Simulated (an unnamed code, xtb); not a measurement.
**Relative energy of two isomers of C6H6N2O**

Structure a is `Cc1cncc(C=O)n1`, a singlet and structure b is `N#C/C=C1/CNC(=O)C1`, a singlet. Both are isolated molecules in the gas phase, relaxed with B3LYP-D3(BJ)/def2-SVP, each in the lowest conformer that the search found.

a (Å):

```xyz
15

C    -1.7041   -1.5292   -0.9875
C    -0.9388   -0.3784   -0.3968
C    -0.5576   -0.3655    0.9631
C     0.4375    1.6583    0.7150
C     0.0669    1.6621   -0.6355
C     0.4174    2.8021   -1.5325
N     0.1214    0.6372    1.5142
N    -0.6164    0.6488   -1.1840
O     1.0289    3.7795   -1.1736
H    -2.6543   -1.6908   -0.4534
H    -1.9190   -1.3232   -2.0437
H    -1.1271   -2.4659   -0.9180
H    -0.8214   -1.2075    1.6141
H     0.9956    2.5005    1.1345
H     0.0554    2.6635   -2.5818
```

b (Å):

```yaml
atoms:
  - { symbol: C, position_ang: [-0.2809, -0.8989, 2.0372] }
  - { symbol: C, position_ang: [-1.1670, -0.5349, 0.9800] }
  - { symbol: C, position_ang: [-0.7643, 0.2075, -0.0663] }
  - { symbol: C, position_ang: [-1.6709, 0.6185, -1.2141] }
  - { symbol: C, position_ang: [0.5070, 1.5162, -1.6358] }
  - { symbol: C, position_ang: [0.6107, 0.7619, -0.3067] }
  - { symbol: N, position_ang: [0.4456, -1.1921, 2.8952] }
  - { symbol: N, position_ang: [-0.7889, 1.3842, -2.0667] }
  - { symbol: O, position_ang: [1.3905, 2.1154, -2.2037] }
  - { symbol: H, position_ang: [-2.2002, -0.8883, 1.0549] }
  - { symbol: H, position_ang: [-2.5269, 1.2155, -0.8476] }
  - { symbol: H, position_ang: [-2.0878, -0.2686, -1.7264] }
  - { symbol: H, position_ang: [-1.0845, 1.8106, -2.9367] }
  - { symbol: H, position_ang: [1.3826, -0.0222, -0.3775] }
  - { symbol: H, position_ang: [0.9409, 1.4479, 0.4908] }
```

Energies in hartree; the thermal terms are from GFN2-xTB frequencies at re-optimised GFN2-xTB minima (ideal gas, soft modes damped towards free rotors, one conformer each, 298.15 K, 1 atm) and include the zero-point energy:

```
                              a           b
E, CCSD(T)/def2-SVP  −415.508526  −415.513088
    E, MP2/def2-SVP  −415.411872  −415.414669
  E, MP2/def2-TZVPP  −416.167630  −416.172102
  zero-point energy     0.108900     0.109879
       H(298 K) − E     0.118317     0.119164
       G(298 K) − E     0.075125     0.076300
```

Question: Correct the CCSD(T) difference for the basis set by the MP2 change, then work out ΔE, ΔE₀, ΔH and ΔG for a → b in kcal/mol (1 Eh = 627.51 kcal/mol) and the equilibrium ratio [b]/[a].

Answer: 1. Differences b − a: CCSD(T) −0.004562, MP2 in the small set −0.002797, MP2 in the large set −0.004472 Eh.
2. ΔE = −0.004562 + (−0.004472 − (−0.002797)) = −0.006237 Eh = −3.91 kcal/mol.
3. ΔE₀ = ΔE + ΔZPE = −0.006237 + (+0.000979) Eh = −3.30 kcal/mol.
4. ΔH = ΔE + (+0.000847) Eh = −3.38 kcal/mol.
5. ΔG = ΔE + (+0.001175) Eh = −3.18 kcal/mol, so ΔS = (ΔH − ΔG)/T = −2.9 J/(mol K).
6. kT = 0.9442 mEh, so K = [b]/[a] = exp(−ΔG/kT) = exp(+5.36) ≈ 210.

Structure b is favoured at this temperature. An error of 1 kcal/mol in ΔG would change K by a factor of 5.4. GFN2-xTB, r2SCAN-D4/def2-SVP, B3LYP-D3(BJ)/def2-SVP gave ΔE the other sign. Mirror images and further conformers aren't counted.

As drawn, b has 1 C≡N, 2 C–C, 1 C=C, 2 C–N, 1 N–H in place of 2 C∷C, 4 C∷N, 1 C–H (∷ is an aromatic bond). Structure a has a 6-membered ring (with an aromatic ring), b a 5-membered ring.

Other levels gave ΔE = +0.8 (GFN2-xTB); −4.6 (HF/STO-3G, GFN2-xTB geometries); +0.7 (r2SCAN-D4/def2-SVP, GFN2-xTB geometries); +1.3 (B3LYP-D3(BJ)/def2-SVP); −5.7 (HF/def2-SVP); −1.8 (MP2/def2-SVP); −2.9 (CCSD(T)/def2-SVP) kcal/mol. The correlated steps freeze 9 core orbitals. Programs: unnamed code, xtb 6.7.1.

Wall times with 15 atoms in the input: unnamed code (10 runs), 0.26 to 66 s each. They ran on 4 threads of Arm Neoverse V1. The hosts were shared, and the unnamed code was a development build.
